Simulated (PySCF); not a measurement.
An unknown shows these calculated signals:

$^{1}$H NMR (500 MHz, computed): δ 8.81 (d, J = 2.3 Hz, 1H), 8.69 (dd, J = 5.3, 1.5 Hz, 1H), 7.85 (ddd, J = 8.5, 2.3, 1.5 Hz, 1H), 7.25 (dd, J = 8.5, 5.3 Hz, 1H), 2.41 (s, 3H).

$^{13}$C{$^{1}$H} NMR (computed): δ 162.9 (CH), 159.4 (CH), 149.4 (CH), 139.9 (C), 129.2 (CH), 18.6 (CH3).

Calculated, not measured (PySCF 2.14): shielding tensors at HF/pcSseg-2 (GIAO), geometry: PBE0-D3(BJ)/def2-SVP, J couplings at B3LYP/pcJ-1 (spin–dipole term only in couplings to heteroatoms). Averaged over atoms made equivalent by symmetry, fast rotation or ring inversion, one conformer, non-relativistic, no solvent.

δ = σ(ref) − σ, references computed at the same level: $^{1}$H (σ = 31.68 ppm), $^{13}$C (σ = 191.47 ppm) vs TMS.

Q: Which of these does the molecule contain: a CH3CH2 unit, an NH or NH2 group, an S-methyl group, a heteroaromatic ring?

A: 
- A CH3CH2 unit: no.
- An NH or NH2 group: no.
- An S-methyl group: no.
- A heteroaromatic ring: yes.

The data belong to `InChI=1S/C6H7N/c1-6-3-2-4-7-5-6/h2-5H,1H3`; they needn't prove each group on their own.

Carbon signals by region: 1 in the far downfield region (above 160 ppm), 4 in the sp2 and nitrile region (100–160 ppm), 1 below 50 ppm. Above 160 ppm: 162.9, aromatic CH next to a ring nitrogen.

Splittings below 1 Hz are ignored in the labels, and close J values are merged. Unscaled 3J(H,H) at this level run about 10 % above measured values. Shifts are as computed, not scaled to solution data. Of 1211 compounds with measured shifts, 218 miss one by over three times the rms of a fit or turn the order of signals round; such compounds aren't used in these exercises.

Wall-clock times with 14 atoms in the input: HF/pcSseg-2 NMR shielding, 38 s; B3LYP/pcJ-1 indirect spin-spin coupling, 52 s. They ran on one thread of Arm Neoverse V1. The times give a sense of scale, and aren't a controlled comparison. The hosts were shared, so the times are rough.
